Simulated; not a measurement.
Reactions of CH₆OSSi, SMILES `O[SiH2]CS`.

Isolated molecules relaxed with PBE0-D4/def2-TZVP; ΔE leaves out vibrations. CCSD(T)/CBS adds triple-zeta CCSD(T) − MP2 to the extrapolated MP2 energy (def2 sets, frozen cores). This one scheme is used for every species. DFT in def2-TZVPP. B3LYP here is the variant with VWN-RPA as its local correlation; programs differ in this. Elements past krypton have def2 core potentials. For Br, Ge, Sn, W outer-core shells are correlated without core-valence functions, which leaves a few kJ/mol of doubt a bond. Scalar relativity is left out up to krypton. One conformer a species, not always the lowest.

| reaction | B2PLYP (kcal/mol) | MP2/CBS(def2) (kcal/mol) | B3LYP-D4 (kcal/mol) | ωB97X-V (kcal/mol) |
| --- | --- | --- | --- | --- |
| `O[SiH2]CS` + `[F][GeH2][SiH2][SiH3]` → `O[SiH2][GeH2][F]` + `[SiH3][SiH2]CS` | 5.9 | 6.4 | 5.8 | 5.9 |
| `O[SiH2]CS` + `[O]=[W](=[O])([F])[F]` → `F[SiH2]CS` + `[O]=[W](=[O])([OH])[F]` | -5.2 | -5.5 | -5.1 | -4.7 |
| `O[SiH2]CS` + dimethylamine → `CN(C)[SiH2]O` + CH₃SH | -15.4 | -15.2 | -15.3 | -14.7 |
| `O[SiH2]CS` + `[NH2][GeH3]` → `SC[NH][GeH3]` + silanol | 16.3 | 17.6 | 15.6 | 16.4 |
| `O[SiH2]CS` + CH₃OH → `COC[SiH2]O` + H₂S | 10.7 | 13.6 | 10.0 | 10.0 |
| `O[SiH2]CS` + `C[CH2][Sn][Br]` → `CC[SiH2]CS` + `[OH][Sn][Br]` | 0.7 | 1.2 | 0.3 | 0.1 |
| `O[SiH2]CS` + `CC(=S)CF` → `FC[SiH2]CS` + `CC(O)=S` | 22.3 | 25.1 | 20.9 | 20.8 |
| `O[SiH2]CS` + `BB(C)O` → `B[SiH2]CS` + `CB(O)O` | -7.0 | -6.0 | -6.9 | -7.1 |
| `O[SiH2]CS` + H₂O → `O[SiH2]O` + CH₃SH | -27.4 | -24.6 | -25.7 | -25.7 |
| `O[SiH2]CS` + `N[SiH](C=O)CCl` → `O=C[SiH2]CS` + `N[SiH](O)CCl` | -3.5 | -3.5 | -3.9 | -3.6 |

**Question.** Give the CCSD(T)/CBS values in the same order. (Best estimate.)

**Answer.** The program gave: 6.2, -5.9, -14.7, 17.0, 11.7, 1.2, 24.0, -7.0, -24.6, -3.7 kcal/mol.

Largest T1 diagnostic: 0.023, for `[O]=[W](=[O])([OH])[F]`.

Wall-clock times of runs on species here (3 to 15 atoms): PBE0-D4/def2-TZVPP single point (30 runs), 0.2 to 6 s each on 2 to 4 threads, plus one NVIDIA H100 GPU for 2 of the runs; PBE0-D4/def2-TZVP vibrational analysis (21 runs), 0.8 s to 4 min each on 2 to 4 threads. They ran on various AMD EPYC, Arm Neoverse and Intel Xeon processors (where recorded). Some hosts and some GPUs were shared, so the times are rough. The program was a development build.
